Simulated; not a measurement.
The numbers below are computed, except where a source is named.
Valence configurations of No III (all share [Rn]). Level of theory: scalar-relativistic Kohn-Sham, r2SCAN, spin-polarised, spherical densities, finite nucleus; open shells are filled with parallel spins first (spin-orbit coupling, left out, can overturn this in heavy ions); meta-GGA in the generalised Kohn-Sham scheme; Fermi nuclear charge, rms radius 5.9 fm (estimated from 0.836 A^(1/3) + 0.57 fm) (a radial shooting solver on a logarithmic mesh with Libxc functionals). Energies are relative to 5f14; eigenvalues in eV for spin up.

valence               E (eV)  moment (Bohr magnetons)    e(5f)    e(6d)    e(7p)    e(7s)
5f14                   0.000                        0  -20.958        -        -        -
5f12 7p2              33.005                        4  -39.058        -  -14.891        -
5f13 7s1               7.189                        2  -28.156        -        -  -18.515
5f13 7p1              13.698                        2  -29.924        -  -12.764        -
5f13.5 7p0.5           6.221                        1  -25.425        -  -11.436        -
5f12 7s2              19.639                        2  -35.780        -        -  -19.928
5f12.5 7s1 7p0.5      15.722                        3  -32.761        -  -13.001  -20.134
5f12.5 7s1.5          12.977                        2  -31.948        -        -  -19.257
5f13.5 6d0.5           4.605                        1  -23.725  -13.560        -        -
5f11.5 6d1 7s1 7p0.5  30.621                        5  -38.503  -19.874  -13.527  -21.340

NIST lists [Rn] 5f14 as the ground configuration; this level of theory agrees among the configurations tried. The energies are those of spherical high-spin densities, not of single terms.

Timing: 10 timed runs behind this took 0.25 to 0.28 s of wall time each (median 0.26 s), on one thread (processor not recorded).
